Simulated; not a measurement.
**Nudged elastic band run: CH₃AlOS**

Input:

```yaml
crystal:
  periodic: [false, false, false]
  atoms:
    - { symbol: Al, position_ang: [-0.862056, 1.003152, 0.532532] }
    - { symbol: O, position_ang: [0.546722, -0.027849, 0.436773] }
    - { symbol: C, position_ang: [0.86241, -0.944071, -0.463691] }
    - { symbol: S, position_ang: [2.199988, -1.861055, -0.422647] }
    - { symbol: H, position_ang: [-1.938983, 0.825982, -0.615873] }
    - { symbol: H, position_ang: [-0.877506, 1.985853, 1.764413] }
    - { symbol: H, position_ang: [0.130724, -1.050112, -1.277208] }
basis:
  gaussian: { orbitals: "6-31G*" }
hamiltonian:
  xc: pbe0
  dispersion: d4
neb:
  order_check: false
  images: 5
  f_tol: 0.05
  max_iterations: 60
  final_atoms:
    - { symbol: Al, position_ang: [-0.48879452, 0.48560639, 0.05013446] }
    - { symbol: O, position_ang: [-1.44396064, -0.9512201, -0.14149182] }
    - { symbol: C, position_ang: [1.48052153, -0.16565776, -0.31382609] }
    - { symbol: S, position_ang: [2.90963432, -0.5663962, -0.64322587] }
    - { symbol: H, position_ang: [-0.49469084, 1.50219273, -1.19380876] }
    - { symbol: H, position_ang: [-0.22282667, 1.05352428, 1.53479452] }
    - { symbol: H, position_ang: [-1.67858419, -1.42614933, 0.66172256] }
  initial_path:
    images:
      - { positions_ang: [[-0.862056, 1.003152, 0.532532], [0.546722, -0.027849, 0.436773], [0.86241, -0.944071, -0.463691], [2.199988, -1.861055, -0.422647], [-1.938983, 0.825982, -0.615873], [-0.877506, 1.985853, 1.764413], [0.130724, -1.050112, -1.277208]] }
      - { positions_ang: [[-0.8881051, 0.99070185, 0.51466215], [0.51540969, -0.06519215, 0.37054739], [0.71989141, -0.99536572, -0.56716732], [2.07838277, -1.93255464, -0.59557763], [-2.04491059, 0.85006085, -0.58057435], [-0.90471939, 2.03033506, 1.72184288], [0.58535019, -0.94608525, -0.90943413]] }
      - { positions_ang: [[-0.91415419, 0.9782517, 0.49679231], [0.48409739, -0.10253529, 0.30432178], [0.57737283, -1.04666044, -0.67064365], [1.95677755, -2.00405428, -0.76850825], [-2.15083817, 0.8741397, -0.54527569], [-0.93193277, 2.07481712, 1.67927277], [1.03997638, -0.84205851, -0.54166026]] }
      - { positions_ang: [[-0.94020329, 0.96580155, 0.47892246], [0.45278508, -0.13987844, 0.23809617], [0.43485424, -1.09795516, -0.77411997], [1.83517232, -2.07555392, -0.94143888], [-2.25676576, 0.89821855, -0.50997704], [-0.95914616, 2.11929919, 1.63670265], [1.49460256, -0.73803176, -0.17388639]] }
      - { positions_ang: [[-0.7897337, 0.80573649, 0.33599313], [-0.17946349, -0.41032566, 0.11156684], [0.78341, -0.78718936, -0.62068868], [2.19332632, -1.57250135, -0.84203454], [-1.66940745, 1.09954328, -0.73792095], [-0.71370633, 1.76404088, 1.60273328], [0.43687365, -0.96740429, 0.10464993]] }
      - { positions_ang: [[-0.63926411, 0.64567144, 0.19306379], [-0.81171207, -0.68077288, -0.01496249], [1.13196576, -0.47642356, -0.46725738], [2.55148032, -1.06944878, -0.74263021], [-1.08204914, 1.300868, -0.96586485], [-0.4682665, 1.40878258, 1.5687639], [-0.62085527, -1.19677681, 0.38318624]] }
      - { positions_ang: [[-0.48879452, 0.48560639, 0.05013446], [-1.44396064, -0.9512201, -0.14149182], [1.48052153, -0.16565776, -0.31382609], [2.90963432, -0.5663962, -0.64322587], [-0.49469084, 1.50219273, -1.19380876], [-0.22282667, 1.05352428, 1.53479452], [-1.67858419, -1.42614933, 0.66172256]] }
```

Command:

```bash
$ dft run input.yaml --threads 1 --pin off --max-ram 2048MiB --backend cpu --events-out ev --progress --plain --runs-dir out
```

Output, in part (warnings, iteration lines):

```
NEB end point (image 0): max|allowed force component| = 3.973e-3 eV/Å (the criterion of neb.relax_end_points is 1.000e-2)
NEB end point (image 6): max|allowed force component| = 2.669e-2 eV/Å (the criterion of neb.relax_end_points is 1.000e-2)
NEB iter   1: max|band force component| = 3.036e2 eV/Å  barrier→ = 60.3777 eV  barrier← = 58.9892 eV  Δτ_max = 0.2000 Å  (195 SCF iters)
NEB iter   2: max|band force component| = 8.728e1 eV/Å  barrier→ = 18.6093 eV  barrier← = 17.2208 eV  Δτ_max = 0.1994 Å  (186 SCF iters)
NEB iter   3: max|band force component| = 4.249e1 eV/Å  barrier→ = 11.3162 eV  barrier← = 9.9276 eV  Δτ_max = 0.2000 Å  (181 SCF iters)
NEB iter   4: max|band force component| = 1.777e1 eV/Å  barrier→ = 7.1364 eV  barrier← = 5.7478 eV  Δτ_max = 0.1954 Å  (173 SCF iters)
NEB iter   5: max|band force component| = 6.610e0 eV/Å  barrier→ = 5.9231 eV  barrier← = 4.5346 eV  Δτ_max = 0.1968 Å  (172 SCF iters)
NEB iter   6: max|band force component| = 5.834e0 eV/Å  barrier→ = 4.6948 eV  barrier← = 3.3062 eV  Δτ_max = 0.2000 Å  (169 SCF iters)
NEB iter   7: max|band force component| = 7.295e0 eV/Å  barrier→ = 4.2344 eV  barrier← = 2.8458 eV  Δτ_max = 0.0988 Å  (165 SCF iters)
NEB iter   8: max|band force component| = 3.331e0 eV/Å  barrier→ = 3.9062 eV  barrier← = 2.5177 eV  Δτ_max = 0.2000 Å  (155 SCF iters)
NEB iter   9: max|band force component| = 2.047e0 eV/Å  barrier→ = 3.2856 eV  barrier← = 1.8970 eV  Δτ_max = 0.1977 Å  (153 SCF iters)
NEB iter  10: max|band force component| = 1.603e0 eV/Å  barrier→ = 2.7368 eV  barrier← = 1.3482 eV  Δτ_max = 0.2000 Å  (154 SCF iters)
NEB iter  11: max|band force component| = 1.241e0 eV/Å  barrier→ = 2.3232 eV  barrier← = 0.9346 eV  Δτ_max = 0.2000 Å  (158 SCF iters)
NEB iter  12: max|band force component| = 1.807e0 eV/Å  barrier→ = 2.1593 eV  barrier← = 0.7707 eV  Δτ_max = 0.1017 Å  (158 SCF iters)
NEB iter  13: max|band force component| = 1.005e0 eV/Å  barrier→ = 1.9354 eV  barrier← = 0.5468 eV  Δτ_max = 0.2000 Å  (146 SCF iters)
NEB iter  14: max|band force component| = 1.060e0 eV/Å  barrier→ = 1.9390 eV  barrier← = 0.5505 eV  Δτ_max = 0.1824 Å  (154 SCF iters)
NEB iter  15: max|band force component| = 1.456e0 eV/Å  barrier→ = 1.7018 eV  barrier← = 0.3132 eV  Δτ_max = 0.1815 Å  (159 SCF iters)
NEB iter  16: max|band force component| = 1.016e0 eV/Å  barrier→ = 1.5747 eV  barrier← = 0.1862 eV  Δτ_max = 0.1943 Å  (150 SCF iters)
NEB iter  17: max|band force component| = 6.656e-1 eV/Å  barrier→ = 1.6213 eV  barrier← = 0.2327 eV  Δτ_max = 0.1947 Å  (156 SCF iters)
NEB iter  18: max|band force component| = 1.820e0 eV/Å  barrier→ = 1.6339 eV  barrier← = 0.2454 eV  Δτ_max = 0.1009 Å  (157 SCF iters)
NEB iter  19: max|band force component| = 5.395e-1 eV/Å  barrier→ = 1.6378 eV  barrier← = 0.2492 eV  Δτ_max = 0.2000 Å  (149 SCF iters)
NEB iter  20: max|band force component| = 4.516e-1 eV/Å  barrier→ = 1.6067 eV  barrier← = 0.2181 eV  CI = image 5  Δτ_max = 0.1710 Å  (153 SCF iters)
NEB iter  21: max|band force component| = 5.959e-1 eV/Å  barrier→ = 1.6070 eV  barrier← = 0.2184 eV  CI = image 5  Δτ_max = 0.1078 Å  (150 SCF iters)
NEB iter  22: max|band force component| = 5.618e-1 eV/Å  barrier→ = 1.6971 eV  barrier← = 0.3085 eV  CI = image 5  Δτ_max = 0.1986 Å  (153 SCF iters)
NEB iter  23: max|band force component| = 8.797e-1 eV/Å  barrier→ = 1.6707 eV  barrier← = 0.2821 eV  CI = image 5  Δτ_max = 0.1001 Å  (156 SCF iters)
NEB iter  24: max|band force component| = 3.457e-1 eV/Å  barrier→ = 1.6994 eV  barrier← = 0.3109 eV  CI = image 5  Δτ_max = 0.1776 Å  (149 SCF iters)
NEB iter  25: max|band force component| = 9.287e-1 eV/Å  barrier→ = 1.6954 eV  barrier← = 0.3068 eV  CI = image 5  Δτ_max = 0.0949 Å  (149 SCF iters)
NEB iter  26: max|band force component| = 3.490e-1 eV/Å  barrier→ = 1.6927 eV  barrier← = 0.3042 eV  CI = image 5  Δτ_max = 0.1833 Å  (152 SCF iters)
NEB iter  27: max|band force component| = 4.588e-1 eV/Å  barrier→ = 1.6916 eV  barrier← = 0.3031 eV  CI = image 5  Δτ_max = 0.0904 Å  (151 SCF iters)
NEB iter  28: max|band force component| = 3.497e-1 eV/Å  barrier→ = 1.6915 eV  barrier← = 0.3030 eV  CI = image 5  Δτ_max = 0.0450 Å  (137 SCF iters)
NEB iter  29: max|band force component| = 3.444e-1 eV/Å  barrier→ = 1.6915 eV  barrier← = 0.3029 eV  CI = image 5  Δτ_max = 0.0226 Å  (124 SCF iters)
NEB iter  30: max|band force component| = 1.435e-1 eV/Å  barrier→ = 1.6914 eV  barrier← = 0.3028 eV  CI = image 5  Δτ_max = 0.0455 Å  (130 SCF iters)
NEB iter  31: max|band force component| = 1.673e-1 eV/Å  barrier→ = 1.6914 eV  barrier← = 0.3028 eV  CI = image 5  Δτ_max = 0.0225 Å  (136 SCF iters)
NEB iter  32: max|band force component| = 2.024e-1 eV/Å  barrier→ = 1.6914 eV  barrier← = 0.3028 eV  CI = image 5  Δτ_max = 0.0113 Å  (131 SCF iters)
NEB iter  33: max|band force component| = 1.473e-1 eV/Å  barrier→ = 1.6914 eV  barrier← = 0.3028 eV  CI = image 5  Δτ_max = 0.0226 Å  (120 SCF iters)
NEB iter  34: max|band force component| = 1.537e-1 eV/Å  barrier→ = 1.6914 eV  barrier← = 0.3028 eV  CI = image 5  Δτ_max = 0.0451 Å  (124 SCF iters)
NEB iter  35: max|band force component| = 1.582e-1 eV/Å  barrier→ = 1.6914 eV  barrier← = 0.3028 eV  CI = image 5  Δτ_max = 0.0449 Å  (128 SCF iters)
NEB iter  36: max|band force component| = 1.197e-1 eV/Å  barrier→ = 1.6914 eV  barrier← = 0.3028 eV  CI = image 5  Δτ_max = 0.0895 Å  (127 SCF iters)
NEB iter  37: max|band force component| = 1.115e-1 eV/Å  barrier→ = 1.6914 eV  barrier← = 0.3028 eV  CI = image 5  Δτ_max = 0.0794 Å  (139 SCF iters)
NEB iter  38: max|band force component| = 6.459e-2 eV/Å  barrier→ = 1.6914 eV  barrier← = 0.3028 eV  CI = image 5  Δτ_max = 0.0908 Å  (134 SCF iters)
NEB iter  39: max|band force component| = 1.414e-1 eV/Å  barrier→ = 1.6914 eV  barrier← = 0.3028 eV  CI = image 5  Δτ_max = 0.0450 Å  (138 SCF iters)
NEB iter  40: max|band force component| = 1.825e-1 eV/Å  barrier→ = 1.6914 eV  barrier← = 0.3028 eV  CI = image 5  Δτ_max = 0.0225 Å  (122 SCF iters)
NEB iter  41: max|band force component| = 2.542e-1 eV/Å  barrier→ = 1.6914 eV  barrier← = 0.3028 eV  CI = image 5  Δτ_max = 0.0113 Å  (121 SCF iters)
NEB iter  42: max|band force component| = 8.644e-2 eV/Å  barrier→ = 1.6914 eV  barrier← = 0.3028 eV  CI = image 5  Δτ_max = 0.0225 Å  (114 SCF iters)
NEB iter  43: max|band force component| = 5.929e-2 eV/Å  barrier→ = 1.6914 eV  barrier← = 0.3028 eV  CI = image 5  Δτ_max = 0.0225 Å  (121 SCF iters)
NEB iter  44: max|band force component| = 5.658e-2 eV/Å  barrier→ = 1.6914 eV  barrier← = 0.3028 eV  CI = image 5  Δτ_max = 0.0225 Å  (124 SCF iters)
NEB iter  45: max|band force component| = 7.695e-2 eV/Å  barrier→ = 1.6914 eV  barrier← = 0.3028 eV  CI = image 5  Δτ_max = 0.0225 Å  (120 SCF iters)
NEB iter  46: max|band force component| = 1.188e-1 eV/Å  barrier→ = 1.6914 eV  barrier← = 0.3028 eV  CI = image 5  Δτ_max = 0.0452 Å  (124 SCF iters)
NEB iter  47: max|band force component| = 1.464e-1 eV/Å  barrier→ = 1.6914 eV  barrier← = 0.3028 eV  CI = image 5  Δτ_max = 0.0452 Å  (120 SCF iters)
NEB iter  48: max|band force component| = 2.369e-1 eV/Å  barrier→ = 1.6914 eV  barrier← = 0.3028 eV  CI = image 5  Δτ_max = 0.0452 Å  (126 SCF iters)
NEB iter  49: max|band force component| = 2.944e-1 eV/Å  barrier→ = 1.6914 eV  barrier← = 0.3028 eV  CI = image 5  Δτ_max = 0.0224 Å  (126 SCF iters)
NEB iter  50: max|band force component| = 2.010e-1 eV/Å  barrier→ = 1.6914 eV  barrier← = 0.3028 eV  CI = image 5  Δτ_max = 0.0226 Å  (122 SCF iters)
NEB iter  51: max|band force component| = 1.190e-1 eV/Å  barrier→ = 1.6914 eV  barrier← = 0.3028 eV  CI = image 5  Δτ_max = 0.0452 Å  (123 SCF iters)
NEB iter  52: max|band force component| = 7.896e-2 eV/Å  barrier→ = 1.6914 eV  barrier← = 0.3028 eV  CI = image 5  Δτ_max = 0.0451 Å  (132 SCF iters)
NEB iter  53: max|band force component| = 5.368e-2 eV/Å  barrier→ = 1.6914 eV  barrier← = 0.3028 eV  CI = image 5  Δτ_max = 0.0453 Å  (126 SCF iters)
NEB iter  54: max|band force component| = 8.578e-2 eV/Å  barrier→ = 1.6914 eV  barrier← = 0.3028 eV  CI = image 5  Δτ_max = 0.0226 Å  (127 SCF iters)
NEB iter  55: max|band force component| = 1.467e-1 eV/Å  barrier→ = 1.6914 eV  barrier← = 0.3028 eV  CI = image 5  Δτ_max = 0.0113 Å  (126 SCF iters)
NEB iter  56: max|band force component| = 1.455e-1 eV/Å  barrier→ = 1.6914 eV  barrier← = 0.3028 eV  CI = image 5  Δτ_max = 0.0227 Å  (113 SCF iters)
NEB iter  57: max|band force component| = 2.072e-1 eV/Å  barrier→ = 1.6914 eV  barrier← = 0.3028 eV  CI = image 5  Δτ_max = 0.0113 Å  (125 SCF iters)
NEB iter  58: max|band force component| = 1.033e-1 eV/Å  barrier→ = 1.6914 eV  barrier← = 0.3028 eV  CI = image 5  Δτ_max = 0.0226 Å  (118 SCF iters)
NEB iter  59: max|band force component| = 1.196e-1 eV/Å  barrier→ = 1.6914 eV  barrier← = 0.3028 eV  CI = image 5  Δτ_max = 0.0453 Å  (126 SCF iters)
NEB iter  60: max|band force component| = 1.542e-1 eV/Å  barrier→ = 1.6914 eV  barrier← = 0.3028 eV  CI = image 5  Δτ_max = 0.0910 Å  (124 SCF iters)
Error: NEB band did not converge after 60 iterations: max|band force component| = 1.54e-1 eV/Å (threshold 5.0e-2); raise `neb.max_iterations` in a new run, which can start from the last band evaluated (`neb.initial_path`, with `crystal.atoms` and `neb.final_atoms` set to its first and last images), …
```

It did not converge within its limit. The band didn't meet its force threshold, so its energies are provisional: the largest band force was still 0.15 eV/Å, and over the last iterations the top stayed at 1.69 eV. Neighbouring images lie up to 2.0 Å apart, so the band is torn or far too coarse. The orbitals stay closed-shell, which can raise the energy where a bond breaks towards radicals; this wasn't checked here.

Final band (atoms are numbered from 1 in the order of the input):

```
image  path coordinate (Å)  energy (eV)  O2–C3 (Å)  C3–H7 (Å)  Al1–C3 (Å)
    0                 0.00         0.00       1.32       1.10        2.79
    1                 1.67         0.42       1.31       1.11        2.83
    2                 3.37         1.03       1.27       2.44        1.99
    3                 5.06         0.81       1.27       2.39        1.96
    4                 6.75         1.10       1.33       1.89        1.98
    5                 8.45         1.69       1.78       2.29        2.00
    6                10.42         1.39       3.03       3.54        2.11
```

The run took 24 min on 1 thread of Arm Neoverse N1, with other jobs on the host, peak memory 0.16 GiB.
